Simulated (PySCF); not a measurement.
FLi, charge +1, doublet, geometry from GFN2-xTB (such geometries of metal compounds can be far from the true shape) (a state made from the parent by changing its charge; the spin is typed, not shown lowest).

Input for PySCF:
```python
from pyscf import gto, scf, dft

mol = gto.M(
    atom='''
Li   -0.00000000   -0.00000000   -1.66061298
F     0.00000000    0.00000000    0.55353766
''',
    basis='6-311g**',
    charge=1,
    spin=1,
    verbose=4,
)

mf = dft.UKS(mol)
mf.xc = 'pbe'
mf.kernel()
mo_i, mo_e, stable_i, stable_e = mf.stability(internal=True, external=False, return_status=True, nroots=6, tol=1e-6)
print('internally stable:', stable_i, ' externally stable:', stable_e)
if not stable_i:
    umf = mf.copy()
    umf.scf_summary = {}
    umf.kernel(umf.make_rdm1(mo_i, mf.mo_occ))
```

### Question
What is the computed Mulliken (on the basis functions themselves) charges in atom order (PBE/6-311G** run with PySCF)?

### Answer
Li1 0.91, F2 0.09

### Question
Give the nuclear repulsion energy at the level PBE/6-311G**.

### Answer
6.4529 Eh

### Question
Give the number of basis functions at the level PBE/6-311G**.

### Answer
36

### Question
What total energy does PBE/6-311G** give?

### Answer
-106.9228 Eh

### Question
Predict the HOMO energy from PBE/6-311G**.

### Answer
-16.60 eV

These values belong to the state on which the SCF converged, which isn't shown to be the lowest.
